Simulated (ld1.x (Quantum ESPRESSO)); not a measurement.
## Logarithmic derivatives: Ni, TM

ld1.x (Quantum ESPRESSO) 7.5 input, shortened:

```
&input
   title='Ni', zed=28., rel=1, dft='PBE', iswitch=3,
   config='[Ar] 3d8 4s2 4p0'
 /
 &inputp
   pseudotype=2, tm=.true., lloc=0,
   nlcc=.true.
 /
3
4P  2  1   0.00   0.00  3.10  3.10  0.0
3D  3  2   8.00   0.00  1.70  1.70  0.0
4S  1  0   2.00   0.00  1.75  1.75  0.0
 &test
   configts(1)='3d8 4s2 4p0'
 /
```

The phase is arctan(r·u′/u) with u = r·R(r), unwrapped; energies in Ry, scanned from -3 to 5 Ry. A pole is an energy at which the radial function vanishes at the test radius. The pseudo phase is shifted by a multiple of π to meet the all-electron one at the reference energy, and phase errors are pseudo minus all-electron; the curves can meet again beyond the range given. Levels narrower than the energy grid can be missing from the lists of poles.

| channel | radius (bohr) | reference energy (Ry) | poles, all-electron | poles, pseudo | unbroken range about the reference energy with phases within 0.05 rad | phase error 1 Ry above the reference energy (rad) |
| --- | --- | --- | --- | --- | --- | --- |
| s | 3.36 | -0.41 | 0.13, 4.38 | 0.12, 3.90 | below 1.4 | -0.004 |
| p | 3.36 | -0.09 | 0.86 | 0.85 | below 2.5 | -0.002 |
| d | 3.36 | -0.65 | -0.63, 2.20 | -0.63, 2.52 | below 0.4 | +0.036 |

Phases in the p channel:

```tsv
E (Ry)	all-electron	pseudo
-3.00	1.390	1.390
-2.76	1.381	1.381
-2.52	1.371	1.371
-2.28	1.360	1.359
-2.04	1.345	1.345
-1.80	1.328	1.327
-1.56	1.305	1.305
-1.32	1.275	1.275
-1.08	1.233	1.233
-0.84	1.168	1.167
-0.60	1.052	1.052
-0.36	0.794	0.794
-0.12	0.045	0.045
0.12	-0.946	-0.947
0.36	-1.321	-1.322
0.60	-1.476	-1.478
0.84	-1.565	-1.567
1.08	-1.628	-1.631
1.32	-1.683	-1.686
1.56	-1.739	-1.744
1.80	-1.806	-1.813
2.04	-1.901	-1.914
2.28	-2.066	-2.091
2.52	-2.432	-2.489
2.76	-3.276	-3.355
3.00	-4.013	-4.038
3.24	-4.311	-4.316
3.48	-4.450	-4.448
3.72	-4.529	-4.525
3.96	-4.581	-4.575
4.20	-4.618	-4.611
4.44	-4.647	-4.639
4.68	-4.671	-4.662
4.92	-4.691	-4.681
```

Cost: the calculation behind this took 1.1 s of wall time on one thread (processor not recorded).
